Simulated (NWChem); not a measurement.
Species: AlH5SO2; SMILES of its parts S.[OH][AlH][OH]

```xyz
9

Al    -0.0258    -0.7717     0.4769
H      0.0624    -0.6684     2.0581
O      1.1405    -1.6287    -0.4440
H      1.9810    -1.9330    -0.1001
O     -1.5727    -0.6192    -0.2958
H     -1.8805    -1.2712    -0.9288
S      0.3010     1.7678    -0.1035
H     -0.8785     1.4158    -0.6828
H     -0.3060     2.1875     1.0289
```
Atoms are numbered in this order, from 1.

Program: NWChem. Coordinates come from a PBE0/def2-SVP optimisation. LC-ωPBE (HJS hole) with def2-SVP; x = 1 − exp(−ω/0.25 bohr⁻¹) is a scale chosen for this fit.

| row | x | −ε(HOMO) (eV) |
|---|---|---|
| ω = 0.05 | 0.181 | 6.94 |
| ω = 0.10 | 0.330 | withheld |
| ω = 0.30 | 0.699 | 9.79 |
| ω = 0.40 | 0.798 | 10.46 |
| ω = 0.80 | 0.959 | 11.67 |

Q: Fit a straight line of the last column on the one before it, predict the withheld value, and compare with the run.

A: 
1. Means of the 4 shown rows: x = 0.6593, y = 9.715. Slope Σ(x − x̄)(y − ȳ)/Σ(x − x̄)² = 2.020/0.3394 = 5.950; intercept 5.792.
2. The shown rows scatter about the line by 0.129 (root mean square); the largest residual is +0.17, at ω = 0.80.
3. At x = 0.330 (ω = 0.10; inside the shown range) the line gives 7.76.
4. The run gives 7.66, -0.10 from the line, 0.8 times the scatter.
